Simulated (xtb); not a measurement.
F₆Te, charge -1, doublet, at a GFN2-xTB geometry (a state made from the parent by changing its charge; the spin is typed, not shown lowest), atoms displaced at random by about 0.06 Å a coordinate; GFN2-xTB (xtb 6.7.1).

Starting point, a job that works:

Here is a job for xtb.
```
$ xtb mol.xyz --gfn 2 --chrg -1 --uhf 1 --opt --json

# file mol.xyz
7

F     -0.20843807    -1.19718802    -1.90878110
Te    -0.14538159    -0.18320236     0.00923664
F      1.73505610    -0.14283040    -0.39007236
F      0.63206035    -1.37698966     1.61435311
F     -0.07356836     1.29487241    -1.28205090
F      0.44157452     1.28939118     1.34300979
F     -1.99526478     0.94728376     0.58542860
```

It converges to -31.90404 Eh.

Edit:
```diff
-$ xtb mol.xyz --gfn 2 --chrg -1 --uhf 1 --opt --json
+$ xtb mol.xyz --gfn 3 --chrg -1 --uhf 1 --opt --json
```

Problem. What does the program do after this edit?

Solution. --gfn 3 names no method. The program accepts it and gives the same energy as the correct input, -31.90404 Eh, so here the slip does no harm.

Edit:
```diff
-$ xtb mol.xyz --gfn 2 --chrg -1 --uhf 1 --opt --json
+$ xtb mol.xyz --gfn 2 --chrg -1 --uhf 1 --opt --charge=0 --json
```

Problem. Predict the outcome of the edited job.

Solution. An option is misspelt. The program ignores the option; the run is otherwise unchanged.

Edit:
```diff
-$ xtb mol.xyz --gfn 2 --chrg -1 --uhf 1 --opt --json
+$ xtb mol.xyz --gfn 2 --chrg -1 --uhf 1 --opt --iterations 3 --json
```

Problem. What does the program do after this edit?

Solution. --iterations 3 is too few SCF cycles. The run doesn't converge: `-1- scf: Self consistent charge iterator did not converge`.
